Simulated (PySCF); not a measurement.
Compound: trans-RuBr2(CO)4, C4Br2O4Ru (singlet state).
Structure used (PBE0-D3(BJ)/def2-SVP), in Å, numbered top down from 1:
```
atom  x, y, z in Å
Ru1    0.0075   -0.0074    0.0033
Br2    0.0850   -0.0076    2.5411
Br3   -0.0665   -0.0057   -2.5344
C4     1.9628   -0.0196   -0.0489
O5     3.0931   -0.0262   -0.0777
C6    -1.9479    0.0040    0.0476
O7    -3.0786    0.0104    0.0665
C8     0.0204    1.9480    0.0031
O9     0.0327    3.0787    0.0008
C10   -0.0027   -1.9648    0.0102
O11   -0.0077   -3.0953    0.0193
```

Computed, not measured: PBE0-D3(BJ)/def2-SVP geometry optimisation, gas phase, def2 core potentials past Kr in PySCF.

Q: Which atoms are bound to Ru1, and at what distances?

A: 6 atoms: C8 1.955 Å, C4 1.956 Å, C6 1.956 Å, C10 1.957 Å, Br3 2.539 Å, Br2 2.539 Å. The nearest atom not counted as bound is O9, at 3.09 Å (others tie with it).

Q: List the angles at Ru1.

A: 
```json
{"angle": "Br2–Ru1–Br3", "degrees": "179.9", "distance of the outer atoms (Å)": "5.08"}
{"angle": "C8–Ru1–C10", "degrees": "179.8", "distance of the outer atoms (Å)": "3.91"}
{"angle": "C4–Ru1–C6", "degrees": "179.8", "distance of the outer atoms (Å)": "3.91"}
{"angle": "Br2–Ru1–C6", "degrees": "90.5", "distance of the outer atoms (Å)": "3.22"}
{"angle": "Br3–Ru1–C10", "degrees": "90.2", "distance of the outer atoms (Å)": "3.21"}
{"angle": "Br3–Ru1–C4", "degrees": "90.1", "distance of the outer atoms (Å)": "3.21"}
{"angle": "C6–Ru1–C8", "degrees": "90.0", "distance of the outer atoms (Å)": "2.77"}
{"angle": "C6–Ru1–C10", "degrees": "90.0", "distance of the outer atoms (Å)": "2.77"}
{"angle": "Br2–Ru1–C8", "degrees": "90.0", "distance of the outer atoms (Å)": "3.20"}
{"angle": "C4–Ru1–C8", "degrees": "90.0", "distance of the outer atoms (Å)": "2.77"}
{"angle": "Br3–Ru1–C8", "degrees": "90.0", "distance of the outer atoms (Å)": "3.20"}
{"angle": "C4–Ru1–C10", "degrees": "89.9", "distance of the outer atoms (Å)": "2.77"}
{"angle": "Br2–Ru1–C10", "degrees": "89.8", "distance of the outer atoms (Å)": "3.20"}
{"angle": "Br2–Ru1–C4", "degrees": "89.8", "distance of the outer atoms (Å)": "3.20"}
{"angle": "Br3–Ru1–C6", "degrees": "89.6", "distance of the outer atoms (Å)": "3.19"}
```

Q: What is the shape at Ru1?

A: Octahedral: the three widest angles are 179.9°, 179.8° and 179.8°, the others run from 89.6° to 90.5°. Differences among atoms that D4h makes equivalent are scatter left by the optimiser.

Q: What are the other bond lengths?

A: C4–O5 and 3 like bonds 1.131 Å.

Q: Give some angles away from the centre.

A: Ru1–C4–O5 179.9°.

Q: What are the rotational constants (commonest isotopes, rigid rotor)?

A: A = 637.0, B = 357.4, C = 357.3 MHz: a prolate symmetric top.

Point group: D4h (every atom within 0.08 Å of its image). Charge 0, singlet. Stationary, but not proved a minimum.

Time and hardware: the PBE0-D3(BJ)/def2-SVP geometry optimisation behind this (11 atoms in its input) took 3.9 min of wall time on one thread of Intel Xeon 6975P-C, with a peak memory of 1.4 GiB. The host was shared, so the time is rough.
